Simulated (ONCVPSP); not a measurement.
## No (Z = 102): ONCV pseudisation with PBEsol, scalar-relativistic reference atom.

* Element: No (Z = 102)
* Generator: ONCVPSP 4.0.1
* Type: optimised norm-conserving Vanderbilt (ONCV)
* Functional: PBEsol
* Relativity: scalar-relativistic
* Frozen core: [Xe] 4f14 5d10
* Valence charge: 24
* Reference configuration: 5f14 6s2 6p6 7s1.75 7p0.25
* Partial waves: 6s+7s: rc 1.85 bohr, ncon 3, nbas 7, qcut 6.7 1/bohr, 3 projectors, debl 1.9 Ha; 6p+7p: rc 2.70 bohr, ncon 4, nbas 7, qcut 4.1 1/bohr, 2 projectors; d scattering state at 0.22 Ha: rc 2.90 bohr, ncon 4, nbas 9, qcut 3.6 1/bohr, 3 projectors, debl 2.8 Ha; 5f: rc 1.00 bohr, ncon 4, nbas 7, qcut 12.5 1/bohr, 2 projectors, debl 3.1 Ha
* Local potential: polynomial inside 0.90 bohr (lpopt 5, dvloc0 0 Ha)
* Core correction: Teter function, fcfact 5.75, rcfact 1.75

In the d channel the program set the typed energies aside and used 0.050, 2.850, 5.650 Ha.

All-electron outer shells of the reference configuration (PBEsol, scalar-relativistic, ld1.x):

| shell | level (eV) | outermost node (bohr) | outermost maximum (bohr) |
| --- | --- | --- | --- |
| 5d | -147.00 | 0.36 | 0.65 |
| 6s | -64.67 | 0.64 | 1.09 |
| 6p | -26.24 | 0.73 | 1.35 |
| 5f | -6.36 | 0.36 | 0.79 |
| 7s | -4.50 | 1.45 | 3.08 |
| 7p | -1.01 | 1.94 | 4.89 |

What the tests gave:

* Cutoffs needed: 113 Ha and 197 Ha (the cutoffs (Ha) at which the residual kinetic energy of the hardest occupied pseudo-wave falls to 1 and 0.1 mHa per electron)
* Ghost test: ghosts flagged at negative energy: s at -420.0 eV, p at -162.9 eV, f at -549.9 eV; GHOST(+) flagged for d at 167.5 eV; a true bound ghost makes a file unfit for plane-wave use
* Configuration tests: 2 of 4 tests not solved or not reliable
* rms error of d²Exc/dni dnj: 3.06 mHa without and 2.87 mHa with the model core

Generation and tests took about 6.3 s on one core of a shared server CPU.
